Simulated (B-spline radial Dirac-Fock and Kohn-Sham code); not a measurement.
## Subshell cross sections of Fm⁵⁺, photon energy 150 eV

System: fermium as Fm⁵⁺, [Rn] 5f9.

The run's input, task.json:

```json
{"items": [{
  "Z": 100,
  "q": 5,
  "cfg": [[1, 0, 2], [2, 0, 2], [2, 1, 6], [3, 0, 2], [3, 1, 6], [3, 2, 10], [4, 0, 2], [4, 1, 6], [4, 2, 10], [4, 3, 14], [5, 0, 2], [5, 1, 6], [5, 2, 10], [5, 3, 9], [6, 0, 2], [6, 1, 6]],
  "A": 257,
  "rrms": 5.8852,
  "do": ["binding", "quiet", "photo"],
  "hv": [44.6, 59.4, 80, 100, 150, 200, 292.0, 300, 624.0, 1000, 1940.0, 2470.0, 5414.7, 5520.0, 36100.0, 59318.2]
}]}
```

Launch: `python xray_run.py task.json out`

Method: Dirac-Hartree-Slater photoionisation with all multipoles and Dirac-Fock thresholds. Computed with a radial atomic solver. The asymmetry parameter β is from the dipole term alone. Kinetic energies are from the vacuum level. Open shells are spread statistically over j, without multiplet splitting.

| subshell | electrons | binding (eV) | kinetic (eV) | σ (kb) | β |
| --- | --- | --- | --- | --- | --- |
| 5f5/2 | 3.86 | 77.21 | 72.79 | 1990 | 0.63 |
| 5f7/2 | 5.14 | 74.90 | 75.10 | 2280 | 0.72 |
| 6s | 2 | 132.7 | 17.27 | 69.4 | -0.77 |
| 6p1/2 | 2 | 103.4 | 46.58 | 204 | 1.51 |
| 6p3/2 | 4 | 84.59 | 65.41 | 191 | -0.28 |

Branching ratios of the spin-orbit partners (statistical value in brackets): 5f 1.15 (1.33), 6p 0.93 (2.00).

At such low photon energies correlation between channels can change these cross sections by tens of per cent.
